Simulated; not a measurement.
Ar IX, configuration [He] 2p6 3p2 (not the ground configuration).

All-electron calculation, non-relativistic Kohn-Sham, PBE, spin-unpolarised, spherical densities, point nucleus. Program: a radial shooting solver on a logarithmic mesh with Libxc functionals.

Energy parts (eV):
total: -13091.261
kinetic: 13082.471
electron-nucleus: -29087.732
Hartree: 3558.322
exchange-correlation: -644.322

Orbitals (lengths in bohr, moments of r in powers of bohr):
orbital  occ.  eigenvalue (eV)      <r^4>     <r^2>
1s          2        -3360.668  0.0002536  0.009942
2p          6        -449.3554    0.04833    0.1549
3p          2        -150.8411      2.645     1.315

The highest occupied level is 3p at -150.84 eV. Virial ratio -V/T = 2.00067.

Cost: the calculation behind this took 0.04 s of wall time on one thread (processor not recorded).
